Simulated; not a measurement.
Input (CCSD(T)/aug-cc-pVDZ):

Input:
```yaml
crystal:
  periodic: [false, false, false]
  atoms:
    - {symbol: F, position_ang: [-1.02012856, -0.25279695, 0.03047619]}
    - {symbol: C, position_ang: [-0.03126398, 0.59606588, 0.00107136]}
    - {symbol: F, position_ang: [1.04097121, -0.14458031, -0.03119043]}
basis:
  gaussian:
    orbitals: aug-cc-pVDZ
magnetization: {spin_polarized: false}
correlation: {method: ccsd_t, electrons: outside_noble_gas}
output: {forces: true}
```

End of the output:

```
integrals: 0.04 GiB planned
658 factors; integrals over basis functions are off by at most 4.4e-4 eV
mean field: 0.13 GiB planned
mean field evaluation 1: about -6439.0517 eV, gradient 2.9e1 eV
mean field evaluation 2: about -6439.0528 eV, gradient 2.9e1 eV
mean field evaluation 4: about -6440.6267 eV, gradient 2.7e0 eV
mean field evaluation 8: about -6440.6631 eV, gradient 2.7e-4 eV
mean field evaluation 16: about -6440.6611 eV, gradient 2.0e-1 eV
mean field -6440.66307444 eV, -236.6900023473 hartree, gradient 2.8e-6 eV, S^2 0.000000; 0 other end points of the search recorded, 0 dependent functions left out; unrestricted orbitals would lower it
3 core orbitals not correlated
reference -6440.66307444 eV, -236.6900023473 hartree; 9, 9 occupied and 57, 57 virtual orbitals, 658 factors
densities: 0.21 GiB planned
second order -14.15286916 eV of doubles, -0.00000000 eV of singles
coupled cluster: 0.16 GiB planned
cycle   1  -13.98783998 eV  change    1.7e-1 eV  update   1.1e-1
cycle   2  -14.39698183 eV  change   -4.1e-1 eV  update   3.5e-2
cycle   3  -14.51786555 eV  change   -1.2e-1 eV  update   2.0e-2
cycle   4  -14.50528057 eV  change    1.3e-2 eV  update   4.4e-3
cycle   5  -14.50249191 eV  change    2.8e-3 eV  update   1.7e-3
cycle   6  -14.50406764 eV  change   -1.6e-3 eV  update   4.1e-4
cycle   7  -14.50390390 eV  change    1.6e-4 eV  update   1.3e-4
cycle   8  -14.50383918 eV  change    6.5e-5 eV  update   4.0e-5
cycle   9  -14.50386908 eV  change   -3.0e-5 eV  update   1.3e-5
cycle  10  -14.50387245 eV  change   -3.4e-6 eV  update   4.4e-6
perturbative correction -0.44714460 eV, -0.0164322610 hartree
the calculation of the forces begins
Total energy: -6455.61409149 eV, -237.2394420898 hartree
Atom 0 at    -1.020129    -0.252797     0.030476 Å, force    -0.804921    -0.699292     0.023933 eV/Å
Atom 1 at    -0.031264     0.596066     0.001071 Å, force    -0.068734     1.310451     0.002355 eV/Å
Atom 2 at     1.040971    -0.144580    -0.031190 Å, force     0.873656    -0.611159    -0.026289 eV/Å
Dipole moment:     0.005344    -0.101890    -0.000183 e Å
```
